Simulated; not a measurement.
Nudged elastic band run: ClFH₇NSn

Input file:

```yaml
crystal:
  periodic: [false, false, false]
  atoms:
    - { symbol: Sn, position_ang: [-0.688608, 0.913003, -1.608977] }
    - { symbol: Cl, position_ang: [0.880627, -0.92632, -1.383206] }
    - { symbol: H, position_ang: [-0.681781, 0.746215, -3.349154] }
    - { symbol: H, position_ang: [0.004384, 2.446182, -1.285543] }
    - { symbol: H, position_ang: [-2.273155, 0.481242, -1.115243] }
    - { symbol: H, position_ang: [-0.002952, 0.116162, 1.262923] }
    - { symbol: F, position_ang: [-0.484449, 0.934327, 0.726447] }
    - { symbol: H, position_ang: [0.954458, -1.288069, 0.714811] }
    - { symbol: "N", position_ang: [0.670114, -0.962827, 1.670631] }
    - { symbol: H, position_ang: [0.111158, -1.69167, 2.134971] }
    - { symbol: H, position_ang: [1.510203, -0.768245, 2.232339] }
basis:
  gaussian: { orbitals: def2-SVP }
hamiltonian:
  xc: lda
neb:
  order_check: false
  images: 7
  f_tol: 0.05
  max_iterations: 60
  final_atoms:
    - { symbol: Sn, position_ang: [-0.7613184, 1.01708244, -1.46256712] }
    - { symbol: Cl, position_ang: [1.4365026, -0.43456899, -1.12409717] }
    - { symbol: H, position_ang: [-1.08409205, -0.10991277, -2.72096286] }
    - { symbol: H, position_ang: [0.34262496, 2.30989786, -1.72320556] }
    - { symbol: H, position_ang: [-2.29776577, 1.78398505, -1.13691548] }
    - { symbol: H, position_ang: [-0.18013411, -0.38401501, 1.23609836] }
    - { symbol: F, position_ang: [-1.00318003, 0.36940894, 0.49750224] }
    - { symbol: H, position_ang: [1.23399722, -0.9750439, 0.64256106] }
    - { symbol: "N", position_ang: [0.68461371, -1.0160398, 1.59418782] }
    - { symbol: H, position_ang: [0.41248922, -1.97885456, 1.83612165] }
    - { symbol: H, position_ang: [1.21626164, -0.58193925, 2.36127605] }
  initial_path:
    images:
      - { positions_ang: [[-0.688608, 0.913003, -1.608977], [0.880627, -0.92632, -1.383206], [-0.681781, 0.746215, -3.349154], [0.004384, 2.446182, -1.285543], [-2.273155, 0.481242, -1.115243], [-0.002952, 0.116162, 1.262923], [-0.484449, 0.934327, 0.726447], [0.954458, -1.288069, 0.714811], [0.670114, -0.962827, 1.670631], [0.111158, -1.69167, 2.134971], [1.510203, -0.768245, 2.232339]] }
      - { positions_ang: [[-0.70901843, 0.9365791, -1.61069652], [0.90096987, -0.99163408, -1.35999862], [-0.66297209, 0.74000813, -3.3470713], [0.01981465, 2.44253675, -1.27038886], [-2.29561689, 0.51931246, -1.12828175], [-0.01927704, 0.10841678, 1.2863985], [-0.53094961, 0.92617252, 0.72233875], [0.9580587, -1.27621876, 0.65218182], [0.67768015, -0.95713492, 1.68616166], [0.14010121, -1.69728201, 2.1431538], [1.52120849, -0.75075596, 2.22620151]] }
      - { positions_ang: [[-0.72942887, 0.9601552, -1.61241603], [0.92131275, -1.05694816, -1.33679124], [-0.64416318, 0.73380127, -3.3449886], [0.0352453, 2.4388915, -1.25523473], [-2.31807878, 0.55738291, -1.14132049], [-0.03560208, 0.10067156, 1.309874], [-0.57745022, 0.91801803, 0.7182305], [0.96165939, -1.26436852, 0.58955264], [0.68524629, -0.95144285, 1.70169232], [0.16904442, -1.70289402, 2.15133661], [1.53221397, -0.73326692, 2.22006402]] }
      - { positions_ang: [[-0.7498393, 0.9837313, -1.61413555], [0.94165562, -1.12226224, -1.31358385], [-0.62535427, 0.7275944, -3.3429059], [0.05067595, 2.43524625, -1.24008059], [-2.34054067, 0.59545337, -1.15435924], [-0.05192711, 0.09292634, 1.3333495], [-0.62395083, 0.90986355, 0.71412226], [0.96526009, -1.25251829, 0.52692347], [0.69281244, -0.94575077, 1.71722298], [0.19798763, -1.70850603, 2.15951941], [1.54321946, -0.71577788, 2.21392653]] }
      - { positions_ang: [[-0.77024973, 1.0073074, -1.61585507], [0.9619985, -1.18757632, -1.29037647], [-0.60654537, 0.72138753, -3.3408232], [0.0661066, 2.431601, -1.22492646], [-2.36300256, 0.63352382, -1.16739799], [-0.06825215, 0.08518112, 1.356825], [-0.67045144, 0.90170906, 0.71001401], [0.96886078, -1.24066805, 0.46429429], [0.70037858, -0.94005869, 1.73275364], [0.22693085, -1.71411803, 2.16770222], [1.55422495, -0.69828884, 2.20778904]] }
      - { positions_ang: [[-0.7680169, 1.00975116, -1.57753308], [1.08062452, -0.99932449, -1.24880665], [-0.72593204, 0.51356246, -3.18585812], [0.13523619, 2.40117522, -1.34949623], [-2.34669337, 0.92113913, -1.15977736], [-0.09622264, -0.03211791, 1.32664334], [-0.75363359, 0.76863403, 0.65688607], [1.03514489, -1.17426201, 0.50886098], [0.69643736, -0.95905397, 1.69811218], [0.27332044, -1.78030217, 2.08480708], [1.46973412, -0.66920144, 2.24616079]] }
      - { positions_ang: [[-0.76578407, 1.01219492, -1.53921109], [1.19925055, -0.81107266, -1.20723682], [-0.84531871, 0.30573738, -3.03089303], [0.20436578, 2.37074943, -1.47406601], [-2.33038417, 1.20875443, -1.15215673], [-0.12419313, -0.14941695, 1.29646168], [-0.83681573, 0.635559, 0.60375812], [1.101429, -1.10785597, 0.55342767], [0.69249614, -0.97804925, 1.66347073], [0.31971003, -1.8464863, 2.00191194], [1.38524329, -0.64011405, 2.28453254]] }
      - { positions_ang: [[-0.76355123, 1.01463868, -1.5008891], [1.31787658, -0.62282082, -1.16566699], [-0.96470538, 0.09791231, -2.87592795], [0.27349537, 2.34032365, -1.59863579], [-2.31407497, 1.49636974, -1.14453611], [-0.15216362, -0.26671598, 1.26628002], [-0.91999788, 0.50248397, 0.55063018], [1.16771311, -1.04144994, 0.59799437], [0.68855493, -0.99704453, 1.62882927], [0.36609963, -1.91267043, 1.91901679], [1.30075247, -0.61102665, 2.32290429]] }
      - { positions_ang: [[-0.7613184, 1.01708244, -1.46256712], [1.4365026, -0.43456899, -1.12409717], [-1.08409205, -0.10991277, -2.72096286], [0.34262496, 2.30989786, -1.72320556], [-2.29776577, 1.78398505, -1.13691548], [-0.18013411, -0.38401501, 1.23609836], [-1.00318003, 0.36940894, 0.49750224], [1.23399722, -0.9750439, 0.64256106], [0.68461371, -1.0160398, 1.59418782], [0.41248922, -1.97885456, 1.83612165], [1.21626164, -0.58193925, 2.36127605]] }
```

Command:

```bash
$ dft run input.yaml --threads 2 --pin off --max-ram 3072MiB --backend cpu --events-out ev --progress --plain --runs-dir out
```

Output, in part (warnings, iteration lines, the closing report on the highest movable image, with atoms numbered from 0):

```
NEB end point (image 0): max|allowed force component| = 1.996e-2 eV/Å (the criterion of neb.relax_end_points is 1.000e-2)
NEB end point (image 8): max|allowed force component| = 8.684e-3 eV/Å (the criterion of neb.relax_end_points is 1.000e-2)
NEB iter   1: max|band force component| = 4.323e0 eV/Å  barrier→ = 1.0534 eV  barrier← = 0.9002 eV  Δτ_max = 0.2000 Å  (248 SCF iters)
NEB iter   2: max|band force component| = 2.546e0 eV/Å  barrier→ = 0.3297 eV  barrier← = 0.1765 eV  Δτ_max = 0.1978 Å  (216 SCF iters)
NEB iter   3: max|band force component| = 2.368e0 eV/Å  barrier→ = 0.2575 eV  barrier← = 0.1043 eV  Δτ_max = 0.1980 Å  (203 SCF iters)
NEB iter   4: max|band force component| = 9.645e-1 eV/Å  barrier→ = 0.2108 eV  barrier← = 0.0575 eV  Δτ_max = 0.1066 Å  (203 SCF iters)
NEB iter   5: max|band force component| = 2.901e-1 eV/Å  barrier→ = 0.1642 eV  barrier← = 0.0109 eV  CI = image 6  Δτ_max = 0.0331 Å  (204 SCF iters)
NEB iter   6: max|band force component| = 9.788e-2 eV/Å  barrier→ = 0.1605 eV  barrier← = 0.0073 eV  CI = image 6  Δτ_max = 0.0330 Å  (208 SCF iters)
NEB iter   7: max|band force component| = 5.763e-2 eV/Å  barrier→ = 0.1600 eV  barrier← = 0.0067 eV  CI = image 6  Δτ_max = 0.0329 Å  (201 SCF iters)
NEB iter   8: max|band force component| = 3.893e-2 eV/Å  barrier→ = 0.1592 eV  barrier← = 0.0060 eV  CI = image 6  Δτ_max = 0.0000 Å  (398 SCF iters)
Total energy: -22587.71174539 eV, -830.0830961423 hartree
Atom 0 at    -0.745414     0.984081    -1.492451 Å, force    -0.001871     0.009701    -0.002475 eV/Å
Atom 1 at     1.231138    -0.661924    -1.216444 Å, force    -0.004466    -0.010890    -0.014414 eV/Å
Atom 2 at    -0.927571     0.133527    -2.989588 Å, force     0.003590     0.003481    -0.005139 eV/Å
Atom 3 at     0.284839     2.357948    -1.530868 Å, force     0.001152    -0.003216     0.007917 eV/Å
Atom 4 at    -2.371538     1.501368    -1.141701 Å, force    -0.003936    -0.000614    -0.001330 eV/Å
Atom 5 at    -0.140904    -0.280011     1.246195 Å, force     0.004669    -0.008115     0.015364 eV/Å
Atom 6 at    -0.917313     0.460162     0.555778 Å, force    -0.002455    -0.007453    -0.002683 eV/Å
Atom 7 at     1.191800    -1.063408     0.662421 Å, force     0.005812     0.003223     0.023033 eV/Å
Atom 8 at     0.705107    -0.981851     1.626488 Å, force    -0.001407     0.006046    -0.024414 eV/Å
Atom 9 at     0.369564    -1.899285     1.950481 Å, force    -0.006551     0.002634     0.004297 eV/Å
Atom 10 at     1.320292    -0.550608     2.329687 Å, force     0.005464     0.005202    -0.000155 eV/Å
Dipole moment:     0.238759    -0.403081     1.037707 e Å
```

The run converged. The top lies less than 8 meV above the higher end, about what the thresholds resolve: that end is a shoulder or a very shallow well. A vibrational analysis at the climbing image gives one clearly imaginary mode, 134i cm⁻¹: a first-order saddle point.

Final band:

| image | path coordinate (Å) | energy (eV) |
| --- | --- | --- |
| 0 | 0.00 | 0.000 |
| 1 | 0.34 | 0.001 |
| 2 | 0.67 | 0.019 |
| 3 | 1.01 | 0.063 |
| 4 | 1.34 | 0.112 |
| 5 | 1.67 | 0.146 |
| 6 | 2.01 | 0.159 |
| 7 | 2.36 | 0.156 |
| 8 | 2.70 | 0.153 |

Run time: 82 s on 2 threads of Arm Neoverse V1, with other jobs on the host, peak memory 0.15 GiB.
